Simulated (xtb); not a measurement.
xtb input (GFN2-xTB):

```bash
xtb mol.xyz --gfn 2 --ohess tight --chrg 1 --uhf 0
```
mol.xyz:
```
6

F      1.03038067     0.47386515    -1.35440495
H      0.09057616     0.42213388    -1.31140114
O     -0.33709270    -0.23970164     0.51161009
H     -0.05645509    -1.08068887     0.88152300
H      0.39493888     0.35455075     0.68843124
H     -1.27145810     0.07883429     0.62064802
```

End of the output:

```
optimized geometry written to: xtbopt.xyz

           -------------------------------------------------
          | TOTAL ENERGY              -10.345597867597 Eh   |
          | TOTAL ENTHALPY            -10.297289593143 Eh   |
          | TOTAL FREE ENERGY         -10.327593996162 Eh   |
          | GRADIENT NORM               0.000595668702 Eh/α |
          | HOMO-LUMO GAP              11.688576073344 eV   |
           -------------------------------------------------

------------------------------------------------------------------------
------------------------------------------------------------------------
 total:
 SCF:
 ANC optimizer:
 analytical hessian:
```

It need not be the lowest isomer of its formula.
